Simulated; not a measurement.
## Molecular dynamics of HLiO$_{2}$Zn

input.yaml

```yaml
crystal:
  periodic: [false, false, false]
  atoms:
    - { symbol: Li, position_ang: [0.981624, -2.315891, 1.827035] }
    - { symbol: O, position_ang: [0.488207, -1.13096, 0.891086] }
    - { symbol: Zn, position_ang: [0.045512, 0.151231, -0.1792] }
    - { symbol: O, position_ang: [-0.316907, 1.464194, -1.327119] }
    - { symbol: H, position_ang: [-1.198436, 1.831436, -1.211802] }
basis:
  gaussian: { orbitals: def2-SVP }
hamiltonian:
  xc: pbe0
md:
  timestep: 0.25
  n_steps: 100
  ensemble: nvt_langevin
  temperature: 400.0
  initial_velocities: maxwell_boltzmann
  seed: 134520
  friction: 0.005
scf:
  lower_state_search: "off"
```

Command:

```bash
$ dft run input.yaml --threads 1 --pin off --max-ram 2048MiB --backend cpu --events-out ev --progress --plain --runs-dir out
```

It starts from a relaxed structure.

Output, in part (one step line in 2, the closing report, with atoms numbered from 0):

```
md step     0: t =     0.00 fs  T =   320.0 K  F+E_penalty+E_count = -52714.17110493 eV  E_kin = 0.206816 eV  (16 SCF iters)
md step     2: t =     0.50 fs  T =   308.0 K  F+E_penalty+E_count = -52714.15945484 eV  E_kin = 0.199070 eV  (24 SCF iters)
md step     4: t =     1.00 fs  T =   266.2 K  F+E_penalty+E_count = -52714.12969628 eV  E_kin = 0.172044 eV  (16 SCF iters)
md step     6: t =     1.50 fs  T =   220.9 K  F+E_penalty+E_count = -52714.09836877 eV  E_kin = 0.142748 eV  (16 SCF iters)
md step     8: t =     2.00 fs  T =   194.2 K  F+E_penalty+E_count = -52714.08687339 eV  E_kin = 0.125515 eV  (15 SCF iters)
md step    10: t =     2.50 fs  T =   247.3 K  F+E_penalty+E_count = -52714.10264852 eV  E_kin = 0.159831 eV  (14 SCF iters)
md step    12: t =     3.00 fs  T =   287.1 K  F+E_penalty+E_count = -52714.13159842 eV  E_kin = 0.185576 eV  (15 SCF iters)
md step    14: t =     3.50 fs  T =   320.4 K  F+E_penalty+E_count = -52714.15311270 eV  E_kin = 0.207061 eV  (22 SCF iters)
md step    16: t =     4.00 fs  T =   313.5 K  F+E_penalty+E_count = -52714.15538845 eV  E_kin = 0.202645 eV  (22 SCF iters)
md step    18: t =     4.50 fs  T =   282.8 K  F+E_penalty+E_count = -52714.13982356 eV  E_kin = 0.182762 eV  (15 SCF iters)
md step    20: t =     5.00 fs  T =   244.5 K  F+E_penalty+E_count = -52714.11419445 eV  E_kin = 0.158028 eV  (15 SCF iters)
md step    22: t =     5.50 fs  T =   231.1 K  F+E_penalty+E_count = -52714.08952283 eV  E_kin = 0.149382 eV  (14 SCF iters)
md step    24: t =     6.00 fs  T =   202.1 K  F+E_penalty+E_count = -52714.07396278 eV  E_kin = 0.130633 eV  (15 SCF iters)
md step    26: t =     6.50 fs  T =   192.9 K  F+E_penalty+E_count = -52714.07220817 eV  E_kin = 0.124662 eV  (15 SCF iters)
md step    28: t =     7.00 fs  T =   208.0 K  F+E_penalty+E_count = -52714.08295331 eV  E_kin = 0.134427 eV  (15 SCF iters)
md step    30: t =     7.50 fs  T =   224.3 K  F+E_penalty+E_count = -52714.10028130 eV  E_kin = 0.144944 eV  (16 SCF iters)
md step    32: t =     8.00 fs  T =   255.1 K  F+E_penalty+E_count = -52714.11606320 eV  E_kin = 0.164851 eV  (16 SCF iters)
md step    34: t =     8.50 fs  T =   256.2 K  F+E_penalty+E_count = -52714.12011289 eV  E_kin = 0.165560 eV  (24 SCF iters)
md step    36: t =     9.00 fs  T =   239.3 K  F+E_penalty+E_count = -52714.10747291 eV  E_kin = 0.154663 eV  (24 SCF iters)
md step    38: t =     9.50 fs  T =   198.0 K  F+E_penalty+E_count = -52714.08067208 eV  E_kin = 0.127972 eV  (16 SCF iters)
md step    40: t =    10.00 fs  T =   163.3 K  F+E_penalty+E_count = -52714.05255650 eV  E_kin = 0.105509 eV  (15 SCF iters)
md step    42: t =    10.50 fs  T =   139.5 K  F+E_penalty+E_count = -52714.04165604 eV  E_kin = 0.090142 eV  (14 SCF iters)
md step    44: t =    11.00 fs  T =   151.7 K  F+E_penalty+E_count = -52714.05162955 eV  E_kin = 0.098025 eV  (15 SCF iters)
md step    46: t =    11.50 fs  T =   210.8 K  F+E_penalty+E_count = -52714.07448920 eV  E_kin = 0.136260 eV  (14 SCF iters)
md step    48: t =    12.00 fs  T =   252.6 K  F+E_penalty+E_count = -52714.09529182 eV  E_kin = 0.163252 eV  (15 SCF iters)
md step    50: t =    12.50 fs  T =   293.3 K  F+E_penalty+E_count = -52714.10232671 eV  E_kin = 0.189535 eV  (23 SCF iters)
md step    52: t =    13.00 fs  T =   279.3 K  F+E_penalty+E_count = -52714.09202398 eV  E_kin = 0.180532 eV  (15 SCF iters)
md step    54: t =    13.50 fs  T =   244.4 K  F+E_penalty+E_count = -52714.07254170 eV  E_kin = 0.157971 eV  (15 SCF iters)
md step    56: t =    14.00 fs  T =   202.9 K  F+E_penalty+E_count = -52714.05432946 eV  E_kin = 0.131166 eV  (15 SCF iters)
md step    58: t =    14.50 fs  T =   196.6 K  F+E_penalty+E_count = -52714.04679118 eV  E_kin = 0.127033 eV  (15 SCF iters)
md step    60: t =    15.00 fs  T =   214.7 K  F+E_penalty+E_count = -52714.05068806 eV  E_kin = 0.138743 eV  (15 SCF iters)
md step    62: t =    15.50 fs  T =   252.5 K  F+E_penalty+E_count = -52714.06829875 eV  E_kin = 0.163163 eV  (14 SCF iters)
md step    64: t =    16.00 fs  T =   290.1 K  F+E_penalty+E_count = -52714.09176267 eV  E_kin = 0.187478 eV  (16 SCF iters)
md step    66: t =    16.50 fs  T =   318.3 K  F+E_penalty+E_count = -52714.11144774 eV  E_kin = 0.205736 eV  (16 SCF iters)
md step    68: t =    17.00 fs  T =   321.8 K  F+E_penalty+E_count = -52714.11790776 eV  E_kin = 0.207998 eV  (24 SCF iters)
md step    70: t =    17.50 fs  T =   305.9 K  F+E_penalty+E_count = -52714.10735087 eV  E_kin = 0.197715 eV  (16 SCF iters)
md step    72: t =    18.00 fs  T =   272.4 K  F+E_penalty+E_count = -52714.08621885 eV  E_kin = 0.176065 eV  (16 SCF iters)
md step    74: t =    18.50 fs  T =   264.1 K  F+E_penalty+E_count = -52714.06805443 eV  E_kin = 0.170698 eV  (15 SCF iters)
md step    76: t =    19.00 fs  T =   272.1 K  F+E_penalty+E_count = -52714.06651717 eV  E_kin = 0.175869 eV  (14 SCF iters)
md step    78: t =    19.50 fs  T =   281.4 K  F+E_penalty+E_count = -52714.08360890 eV  E_kin = 0.181872 eV  (15 SCF iters)
md step    80: t =    20.00 fs  T =   345.7 K  F+E_penalty+E_count = -52714.10851974 eV  E_kin = 0.223412 eV  (15 SCF iters)
md step    82: t =    20.50 fs  T =   367.9 K  F+E_penalty+E_count = -52714.12894688 eV  E_kin = 0.237805 eV  (15 SCF iters)
md step    84: t =    21.00 fs  T =   357.9 K  F+E_penalty+E_count = -52714.13360083 eV  E_kin = 0.231302 eV  (15 SCF iters)
md step    86: t =    21.50 fs  T =   345.1 K  F+E_penalty+E_count = -52714.12331581 eV  E_kin = 0.223039 eV  (15 SCF iters)
md step    88: t =    22.00 fs  T =   324.5 K  F+E_penalty+E_count = -52714.10400780 eV  E_kin = 0.209707 eV  (15 SCF iters)
md step    90: t =    22.50 fs  T =   285.4 K  F+E_penalty+E_count = -52714.08586847 eV  E_kin = 0.184442 eV  (15 SCF iters)
md step    92: t =    23.00 fs  T =   271.1 K  F+E_penalty+E_count = -52714.07816664 eV  E_kin = 0.175235 eV  (15 SCF iters)
md step    94: t =    23.50 fs  T =   275.6 K  F+E_penalty+E_count = -52714.08192661 eV  E_kin = 0.178093 eV  (15 SCF iters)
md step    96: t =    24.00 fs  T =   288.9 K  F+E_penalty+E_count = -52714.09493812 eV  E_kin = 0.186730 eV  (15 SCF iters)
md step    98: t =    24.50 fs  T =   331.5 K  F+E_penalty+E_count = -52714.11340650 eV  E_kin = 0.214230 eV  (16 SCF iters)
md step   100: t =    25.00 fs  T =   333.5 K  F+E_penalty+E_count = -52714.12860067 eV  E_kin = 0.215557 eV  (16 SCF iters)
Total energy: -52714.12865614 eV, -1937.2084971934 hartree
Atom 0 at     1.098243    -2.334245     1.639446 Å, force     0.083004    -0.149905     0.128076 eV/Å
Atom 1 at     0.591817    -1.025632     0.913847 Å, force    -0.165151    -0.029638    -0.226002 eV/Å
Atom 2 at    -0.004586     0.153865    -0.200730 Å, force     0.093430     0.345649     0.180788 eV/Å
Atom 3 at    -0.361917     1.563119    -1.231076 Å, force    -0.588345     0.186993    -0.100852 eV/Å
Atom 4 at    -1.255556     1.943553    -1.162290 Å, force     0.577061    -0.353099     0.017990 eV/Å
Dipole moment:     0.060592    -1.027398     0.632964 e Å
```

All steps were run. The mean temperature of the second half is 28 % below the set value. A run of 0.025 ps of so small a system gives no equilibrium averages.

The same pairs are bonded in the first frame and the last. Pairs count as bonded within 1.25 times the sum of covalent radii (0.12 Å more for H–H).

Last frame:

```xyz
5
Properties=species:S:1:pos:R:3
Li 1.098 -2.334 1.639
O 0.592 -1.026 0.914
Zn -0.005 0.154 -0.201
O -0.362 1.563 -1.231
H -1.256 1.944 -1.162
```

Run time: 2.7 min on 1 thread of Intel(R) Xeon(R) Platinum 8488C (Sapphire Rapids), with other jobs on the host, peak memory 0.14 GiB.
